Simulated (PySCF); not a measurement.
Isomers of C5H5F3OSi, one GFN2-xTB conformer each. Single-point energies are computed at PBE0/pcSseg-1 (PySCF, gas phase, no added dispersion term), electronic only.

Task: Rank them by PBE0/pcSseg-1 energy, lowest first (kcal/mol).
A. `FC(F)(F)c1ccoc1[SiH3]`
B. `FC(F)(F)c1coc([SiH3])c1`

Result: B (0.0), A (1.0).

Neighbours under 2.5 kcal/mol apart (FC(F)(F)c1coc([SiH3])c1 and FC(F)(F)c1ccoc1[SiH3]) can change places with a better method, another conformer or zero-point energy. GFN2-xTB itself gives, in the same order: 1.7, 0.0. GFN2-xTB puts FC(F)(F)c1ccoc1[SiH3] lowest instead.

Task: Which frontier levels, dipoles and rotational constants go with these structures?

Result: 
| SMILES | HOMO (eV, PBE0/pcSseg-1) | LUMO (eV) | dipole (D) | A, B, C (MHz) |
| --- | --- | --- | --- | --- |
| FC(F)(F)c1coc([SiH3])c1 | -7.34 | -0.78 | 2.35 | 2983, 553.7, 511.2 |
| FC(F)(F)c1ccoc1[SiH3] | -7.27 | -0.83 | 2.27 | 1508, 1054, 700.9 |

Cost: of two timed runs behind this (PBE0/pcSseg-1 NMR shielding; inputs of 15 atoms), the shorter needed 62 s of wall time and the longer 71 s, on one thread of Arm Neoverse N1 (where recorded). Some hosts were shared with other jobs.
